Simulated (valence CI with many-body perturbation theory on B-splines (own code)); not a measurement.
Values are calculated unless marked as measured or tabulated.
## Energy levels of Ra⁵⁶⁺

Method: relativistic CI+MBPT: four valence electrons over a frozen Dirac-Fock core [Ar] 3d10, a basis of 11 s, 11 p, 9 d, 7 f, 5 g, 2 h, 1 i functions for each j, with the one-electron correlation potential Σ1, the two-electron term Σ2, the three-electron term Σ3, Breit, model QED; selected CI, second order for the rest (own B-spline code, finite nucleus).

No measured spectrum was set against this ion. As an estimate, large intervals hold to a few tenths of a per cent, small ones and those within an open d or f shell to about a per cent.

Levels 1 to 45 of 72, with energies above the lowest level, (4s^2 4p1/2^2) J=0. "Leading %" is the weight of the configuration and term that name the level; weights of strongly mixed levels are sums over their largest components and can fall short. In the jj column 3d3/2^4 stands for four electrons in 3d with j = 3/2.

```
No.  Configuration  Term  J  E (eV)  Leading %      g                   Leading jj    Second component
  1        4s2.4p2    3P  0    0.00         68                4s^2 4p1/2^2 (100 %)     31 % 4s2.4p2 1S
  2        4s2.4p2    3P  1  238.81        100  1.494     4s^2 4p1/2 4p3/2 (100 %)                    
  3        4s2.4p2    1D  2  244.25         65  1.166     4s^2 4p1/2 4p3/2 (100 %)     35 % 4s2.4p2 3P
  4         4s.4p3   3P°  2  373.45         47  1.527      4s 4p1/2^2 4p3/2 (98 %)     27 % 4s.4p3 5S°
  5         4s.4p3   3D°  1  392.08         32  1.099      4s 4p1/2^2 4p3/2 (94 %)     28 % 4s.4p3 1P°
  6      4s2.4p.4d   3F°  2  442.06         75  0.756      4s^2 4p1/2 4d3/2 (99 %)  20 % 4s2.4p.4d 1D°
  7      4s2.4p.4d   3D°  1  466.44         49  0.845      4s^2 4p1/2 4d3/2 (94 %)  29 % 4s2.4p.4d 1P°
  8        4s2.4p2    3P  2  487.27         64  1.319          4s^2 4p3/2^2 (99 %)     34 % 4s2.4p2 1D
  9        4s2.4p2    1S  0  499.04         68                 4s^2 4p3/2^2 (99 %)     31 % 4s2.4p2 3P
 10      4s2.4p.4d   3P°  2  505.07         46  1.290      4s^2 4p1/2 4d5/2 (97 %)  34 % 4s2.4p.4d 3D°
 11      4s2.4p.4d   3F°  3  506.27         50  1.110      4s^2 4p1/2 4d5/2 (98 %)  26 % 4s2.4p.4d 1F°
 12      4s.4p2.4d    3D  1  578.27         45  0.451      4s 4p1/2^2 4d3/2 (99 %)   38 % 4s.4p2.4d 5F
 13      4s.4p2.4d    3D  2  583.25         30  1.129      4s 4p1/2^2 4d3/2 (97 %)   18 % 4s.4p2.4d 5F
 14         4s.4p3   3D°  2  607.08         49  1.548      4s 4p1/2 4p3/2^2 (97 %)     46 % 4s.4p3 5S°
 15         4s.4p3   3D°  3  618.60         97  1.320      4s 4p1/2 4p3/2^2 (97 %)                    
 16         4s.4p3   3P°  0  625.93         95             4s 4p1/2 4p3/2^2 (95 %)   4 % 4s2.4p.4d 3P°
 17         4s.4p3   3P°  1  635.75         43  1.297      4s 4p1/2 4p3/2^2 (95 %)     20 % 4s.4p3 3D°
 18         4s.4p3   1D°  2  637.65         70  1.084      4s 4p1/2 4p3/2^2 (92 %)     15 % 4s.4p3 3D°
 19      4s.4p2.4d    3D  3  637.91         35  1.344      4s 4p1/2^2 4d5/2 (97 %)   19 % 4s.4p2.4d 5D
 20         4s.4p3   3S°  1  639.52         35  1.346      4s 4p1/2 4p3/2^2 (98 %)     24 % 4s.4p3 3D°
 21      4s.4p2.4d    3F  2  648.20         27  1.031      4s 4p1/2^2 4d5/2 (96 %)   22 % 4s.4p2.4d 1D
 22      4s2.4p.4d   3D°  2  701.58         49  1.050      4s^2 4p3/2 4d3/2 (91 %)  22 % 4s2.4p.4d 1D°
 23      4s2.4p.4d   3F°  3  703.82         47  1.087      4s^2 4p3/2 4d3/2 (96 %)  36 % 4s2.4p.4d 1F°
 24      4s2.4p.4d   3P°  1  704.02         55  1.105      4s^2 4p3/2 4d3/2 (95 %)  36 % 4s2.4p.4d 3D°
 25      4s2.4p.4d   3P°  0  704.07         95             4s^2 4p3/2 4d3/2 (95 %)      4 % 4s.4p3 3P°
 26      4s2.4p.4f    3G  3  724.71         71  0.819      4s^2 4p1/2 4f5/2 (98 %)   19 % 4s2.4p.4f 1F
 27      4s2.4p.4f    3F  2  732.54         46  0.876      4s^2 4p1/2 4f5/2 (97 %)   30 % 4s2.4p.4f 1D
 28      4s2.4p.4d   3F°  4  739.15         99  1.243      4s^2 4p3/2 4d5/2 (99 %)                    
 29      4s2.4p.4f    3D  3  744.81         51  1.196      4s^2 4p1/2 4f7/2 (97 %)   30 % 4s2.4p.4f 3F
 30      4s2.4p.4f    3G  4  745.10         42  1.080      4s^2 4p1/2 4f7/2 (98 %)   30 % 4s2.4p.4f 1G
 31      4s2.4p.4d   3P°  2  745.74         44  1.235      4s^2 4p3/2 4d5/2 (97 %)  41 % 4s2.4p.4d 1D°
 32      4s2.4p.4d   3D°  3  761.58         61  1.203      4s^2 4p3/2 4d5/2 (96 %)  36 % 4s2.4p.4d 1F°
 33      4s2.4p.4d   1P°  1  765.74         63  1.070      4s^2 4p3/2 4d5/2 (97 %)  24 % 4s2.4p.4d 3P°
 34            4p4    3P  2  771.40         59  1.303       4p1/2^2 4p3/2^2 (87 %)         28 % 4p4 1D
 35            4p4    1S  0  781.71         56              4p1/2^2 4p3/2^2 (87 %)         31 % 4p4 3P
 36      4s.4p2.4d    5D  0  805.46         82         4s 4p1/2 4p3/2 4d3/2 (95 %)   14 % 4s.4p2.4d 3P
 37      4s.4p2.4d    5D  1  805.71         52  1.134  4s 4p1/2 4p3/2 4d3/2 (99 %)   22 % 4s.4p2.4d 5F
 38      4s.4p2.4d    5F  2  806.39         44  1.084  4s 4p1/2 4p3/2 4d3/2 (95 %)   15 % 4s.4p2.4d 3F
 39      4s.4p2.4d    5F  3  810.05         43  1.134  4s 4p1/2 4p3/2 4d3/2 (97 %)   35 % 4s.4p2.4d 3F
 40      4s.4p2.4d    3G  4  820.76         31  1.164  4s 4p1/2 4p3/2 4d3/2 (94 %)   20 % 4s.4p2.4d 5F
 41      4s.4p2.4d    3F  2  829.79         64  0.918  4s 4p1/2 4p3/2 4d3/2 (93 %)   10 % 4s.4p2.4d 3P
 42      4s.4p2.4d    3D  3  834.04         31  1.263  4s 4p1/2 4p3/2 4d3/2 (93 %)   15 % 4s.4p2.4d 3F
 43      4s.4p2.4d    3P  1  834.86         23  1.416  4s 4p1/2 4p3/2 4d3/2 (97 %)   19 % 4s.4p2.4d 5P
 44      4s.4p2.4d    3D  2  835.83         29  1.384  4s 4p1/2 4p3/2 4d3/2 (93 %)   21 % 4s.4p2.4d 5P
 45      4s.4p2.4d    3D  1  837.87         39  1.092  4s 4p1/2 4p3/2 4d3/2 (97 %)   18 % 4s.4p2.4d 5P
```

The ionisation energy to 4s2.4p 2P°_1/2 of the next ion comes out as 3684.5 eV (NIST: 3682 ± 5 eV (theoretical)). All 72 levels together are meant to be complete up to 919.70 eV.

The run behind this took 6.2 min of wall time on one thread of Intel Xeon Platinum 8259CL (Skylake/Cascade Lake). The host was shared with other jobs.
